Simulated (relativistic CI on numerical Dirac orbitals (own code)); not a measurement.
Mt LXXXVI: computed level list

Calculated at this level of theory: Dirac-Coulomb-Breit CI, KLI orbitals optimised for each configuration, model QED, unscaled Slater integrals (own radial code, finite nucleus).

Configuration list (outside the closed core [Ne]): 3s2 3p6 3d6, 3s2 3p5 3d7, 3s2 3p4 3d8, 3s 3p6 3d7, 3p6 3d8, 3s 3p5 3d8, 3s2 3p6 3d5 4s, 3s2 3p6 3d5 4p, 3s2 3p4 3d7 4s, 3s2 3p6 3d5 4d, 3s2 3p5 3d6 4s, 3s2 3p6 3d5 4f, 3s2 3p6 3d4 4s2, 3s2 3p6 3d5 5s, 3s2 3p5 3d5 4s2, 3s 3p6 3d6 4s. Levels of other configurations are missing.

The lowest level is 3s2 3p6 3d6 3F_4, with 43 % of that term; Hund's rules for 3s2 3p6 3d6 give 5D with J = 4, of which the calculation keeps J, while another term leads.

| No. | Configuration | Term | J | E (eV) | % | Next component (%) | Lifetime (s) |
| --- | --- | --- | --- | --- | --- | --- | --- |
| 1 | 3s2 3p6 3d6 | 3F | 4 | 0.00 | 43 | 22 5D |  |
| 2 | 3s2 3p6 3d6 | 3P | 2 | 15.33 | 34 | 23 3D | 7.89e+00 |
| 3 | 3s2 3p6 3d6 | 3P | 0 | 51.25 | 60 | 32 1S | 2.85e-02 |
| 4 | 3s2 3p6 3d6 | 5D | 4 | 423.01 | 47 | 23 3H | 1.24e-09 |
| 5 | 3s2 3p6 3d6 | 5D | 3 | 424.32 | 50 | 32 3F | 1.05e-09 |
| 6 | 3s2 3p6 3d6 | 3H | 6 | 431.89 | 62 | 38 1I | 1.33e-05 |
| 7 | 3s2 3p6 3d6 | 5D | 1 | 433.66 | 38 | 32 3P | 9.00e-10 |
| 8 | 3s2 3p6 3d6 | 3G | 5 | 433.79 | 63 | 37 3H | 5.89e-09 |
| 9 | 3s2 3p6 3d6 | 3F | 2 | 448.92 | 46 | 29 3P | 2.05e-09 |
| 10 | 3s2 3p6 3d6 | 3D | 3 | 450.90 | 35 | 24 1F | 4.03e-09 |
| 11 | 3s2 3p6 3d6 | 3P | 0 | 464.85 | 50 | 45 1S | 4.83e-07 |
| 12 | 3s2 3p6 3d6 | 1G | 4 | 474.79 | 52 | 25 3F | 1.82e-07 |
| 13 | 3s2 3p6 3d6 | 3F | 3 | 478.57 | 60 | 35 1F | 5.71e-09 |
| 14 | 3s2 3p6 3d6 | 3P | 1 | 479.67 | 77 | 19 3D | 2.51e-09 |
| 15 | 3s2 3p6 3d6 | 1D | 2 | 480.17 | 34 | 26 3P | 1.98e-08 |
| 16 | 3s2 3p6 3d6 | 5D | 2 | 855.97 | 66 | 19 3P | 5.52e-10 |
| 17 | 3s2 3p6 3d6 | 5D | 0 | 860.12 | 68 | 29 1S | 4.89e-10 |
| 18 | 3s2 3p6 3d6 | 3H | 4 | 861.71 | 42 | 32 3F | 7.42e-10 |
| 19 | 3s2 3p6 3d6 | 3H | 5 | 867.42 | 63 | 37 3G | 1.19e-09 |
| 20 | 3s2 3p6 3d6 | 5D | 3 | 867.65 | 40 | 18 3G | 7.59e-10 |
| 21 | 3s2 3p6 3d6 | 1I | 6 | 869.90 | 62 | 38 3H | 2.22e-09 |
| 22 | 3s2 3p6 3d6 | 3F | 3 | 881.98 | 42 | 34 3G | 1.07e-09 |
| 23 | 3s2 3p6 3d6 | 3D | 1 | 884.34 | 51 | 36 3P | 8.80e-10 |
| 24 | 3s2 3p6 3d6 | 1G | 4 | 884.56 | 47 | 42 3G | 1.64e-09 |
| 25 | 3s2 3p6 3d6 | 3F | 2 | 889.44 | 35 | 30 3P | 1.40e-09 |
| 26 | 3s2 3p6 3d6 | 3F | 2 | 910.91 | 62 | 23 3P | 8.96e-10 |
| 27 | 3s2 3p6 3d6 | 3F | 4 | 918.66 | 63 | 32 1G | 1.50e-09 |
| 28 | 3s2 3p6 3d6 | 1D | 2 | 946.64 | 68 | 15 3P | 1.88e-09 |
| 29 | 3p5 3d7(4F) | 5G° | 6 | 970.62 | 53 | 40 3H° | 1.20e-11 |
| 30 | 3s2 3p6 3d6 | 1S | 0 | 979.20 | 74 | 25 3P | 1.58e-09 |
| 31 | 3p5 3d7(2G) | 3G° | 5 | 987.78 | 46 | 34 5F° | 5.70e-13 |
| 32 | 3p5 3d7(2D) | 3P° | 0 | 991.54 | 61 | 33 1S° | 1.17e-11 |
| 33 | 3p5 3d7(2P) | 3D° | 3 | 992.99 | 49 | 18 3F° | 1.18e-12 |
| 34 | 3p5 3d7(2P) | 3P° | 2 | 1017.32 | 34 | 27 1D° | 1.21e-12 |
| 35 | 3p5 3d7(2D) | 3F° | 4 | 1018.10 | 56 | 21 5D° | 6.50e-12 |
| 36 | 3p5 3d7(2D) | 3P° | 2 | 1037.61 | 34 | 23 1D° | 1.97e-13 |
| 37 | 3p5 3d7(4F) | 3F° | 4 | 1045.99 | 43 | 19 5D° | 1.07e-13 |
| 38 | 3p5 3d7(2D) | 3D° | 3 | 1049.81 | 50 | 16 1F° | 3.18e-13 |
| 39 | 3p5 3d7(2D) | 3D° | 3 | 1067.98 | 40 | 19 1F° | 8.02e-14 |
| 40 | 3p5 3d7(2P) | 1P° | 1 | 1070.83 | 30 | 25 3D° | 1.79e-13 |
| 41 | 3p5 3d7(2D) | 3P° | 1 | 1093.10 | 33 | 29 1P° | 7.81e-14 |
| 42 | 3s2 3p6 3d6 | 3P | 1 | 1297.99 | 54 | 46 5D | 3.89e-10 |
| 43 | 3s2 3p6 3d6 | 1G | 4 | 1313.81 | 31 | 25 3F | 5.99e-10 |
| 44 | 3s2 3p6 3d6 | 1D | 2 | 1325.47 | 25 | 24 3P | 6.06e-10 |
| 45 | 3s2 3p6 3d6 | 3F | 3 | 1329.57 | 35 | 22 1F | 6.16e-10 |
| 46 | 3p5 3d7(4F) | 5G° | 5 | 1405.17 | 57 | 16 5F° | 1.67e-12 |
| 47 | 3p5 3d7(4F) | 5G° | 6 | 1409.97 | 36 | 34 3H° | 1.96e-12 |
| 48 | 3p5 3d7(4F) | 5F° | 4 | 1420.49 | 29 | 23 3G° | 6.97e-13 |
| 49 | 3p5 3d7(4P) | 5D° | 3 | 1428.61 | 21 | 18 3D° | 6.53e-13 |
| 50 | 3p5 3d7(4F) | 3D° | 2 | 1428.95 | 37 | 21 5D° | 4.89e-13 |
| 51 | 3p5 3d7(2H) | 3I° | 7 | 1431.40 | 100 |  | 2.17e-12 |
| 52 | 3p5 3d7(4P) | 5D° | 4 | 1433.95 | 46 | 24 3G° | 6.29e-13 |
| 53 | 3p5 3d7(4P) | 3P° | 1 | 1435.27 | 56 | 20 5D° | 4.75e-13 |
| 54 | 3p5 3d7(4P) | 5S° | 2 | 1444.29 | 26 | 21 3F° | 5.04e-13 |
| 55 | 3p5 3d7(2F) | 3F° | 4 | 1445.88 | 32 | 16 3G° | 2.15e-13 |
| 56 | 3p5 3d7(2H) | 3H° | 5 | 1447.29 | 40 | 38 3G° | 2.17e-13 |
| 57 | 3p5 3d7(4P) | 3D° | 3 | 1452.46 | 27 | 22 5D° | 1.61e-13 |
| 58 | 3p5 3d7(2D) | 3D° | 3 | 1453.85 | 38 | 34 3F° | 4.20e-13 |
| 59 | 3p5 3d7(2F) | 3G° | 5 | 1454.36 | 55 | 28 1H° | 5.11e-13 |
| 60 | 3p5 3d7(2H) | 3H° | 6 | 1456.12 | 61 | 33 1I° | 1.70e-13 |
| 61 | 3p5 3d7(2F) | 1G° | 4 | 1456.26 | 42 | 27 3G° | 5.04e-13 |
| 62 | 3p5 3d7(2G) | 3F° | 2 | 1468.09 | 42 | 19 3D° | 1.43e-13 |
| 63 | 3p5 3d7(4P) | 3D° | 1 | 1471.28 | 52 | 21 1P° | 1.44e-13 |
| 64 | 3p5 3d7(2D) | 3D° | 2 | 1484.98 | 45 | 17 3F° | 2.66e-13 |
| 65 | 3p5 3d7(2D) | 3P° | 0 | 1489.69 | 61 | 37 5D° | 8.39e-14 |
| 66 | 3p5 3d7(2H) | 3G° | 3 | 1489.88 | 28 | 19 3D° | 1.02e-13 |
| 67 | 3p5 3d7(2F) | 3D° | 2 | 1493.29 | 22 | 21 3P° | 9.36e-14 |
| 68 | 3p5 3d7(4F) | 3F° | 3 | 1493.74 | 42 | 24 3G° | 1.09e-13 |
| 69 | 3p5 3d7(2H) | 3G° | 5 | 1497.40 | 42 | 35 1H° | 8.02e-14 |
| 70 | 3p5 3d7(2F) | 3F° | 4 | 1498.86 | 48 | 23 3G° | 8.29e-14 |

Energies count from the lowest computed level; ° marks odd parity; lifetimes are radiative, by E1, M1, E2, M2 decay to levels of this space only. Percentages are summed over parent terms; the parents shown are those of the largest component, closed shells are left out there.

The mean weight of the leading LS term, summed over parents, in these 70 levels is 47 %, and that of the leading jj configuration (from the same eigenvectors) 100 %, so jj coupling describes them better and the LS labels are nominal.

At this charge energies of transitions that change n are usually good to better than 1 %, and those within a shell (Δn = 0) to a few per cent.

LS names give the leading component of a level, which can be under half, so a name can repeat, a term be missing and a line seem to break the LS rules.

Cost: the calculation behind this took 1.3 s of wall time on one thread (processor not recorded).
